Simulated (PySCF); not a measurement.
## FrSi: energy against distance

Set-up: Fr cc-pVTZ-X2C, Si cc-pVTZ-DK; spin-free X2C with a Gaussian nucleus (PySCF 2.14). Energies in eV from Fr + Si in their ground configurations at the same level. State: ⁴Σ⁻ (quartet), unpaired electrons σ ↑, π ↑↑.

```tsv
R (Å)	UHF-MP2	BHandHLYP	UHF-CCSD
2.869	-1.234	-0.846	
3.002	-1.446	-1.084	-1.334
3.136	-1.560	-1.222	-1.459
3.236	-1.599	-1.277	-1.505
3.336	-1.608	-1.300	-1.520
3.436	-1.595	-1.299	-1.512
3.570	-1.552	-1.270	-1.475
3.736	-1.471	-1.202	-1.401
3.937	-1.350	-1.096	-1.286
4.203	-1.170	-0.936
```

Put a parabola through the three lowest points of the UHF-MP2 curve and estimate Re, k and ωe (reduced mass 24.86 u; 1 eV/Å² = 0.16022 mdyn/Å; ωe = 1302.8·√(k/μ) cm⁻¹).

Through R = 3.236, 3.336, 3.436 Å the second-order coefficient is 1.10 eV/Å², so Re ≈ 3.327 Å, k ≈ 0.352 mdyn/Å and ωe ≈ 155 cm⁻¹. A polynomial fit of higher order to the unrounded UHF-MP2 energies gives Re = 3.321 Å, k = 0.372 mdyn/Å, ωe = 159 cm⁻¹; anharmonicity and rounding make the difference.

The higher-order fit for each curve: UHF-MP2: Re = 3.321 Å, ωe = 159 cm⁻¹, De = 1.61 eV; BHandHLYP: Re = 3.380 Å, ωe = 153 cm⁻¹, De = 1.30 eV; UHF-CCSD: Re = 3.347 Å, ωe = 156 cm⁻¹, De = 1.52 eV.

Correlated steps freeze 39 core orbitals. Spin–orbit coupling is left out, which matters for elements this heavy, above all for dissociation energies. The state was picked by a PBE0 search and need not be the measured ground state.
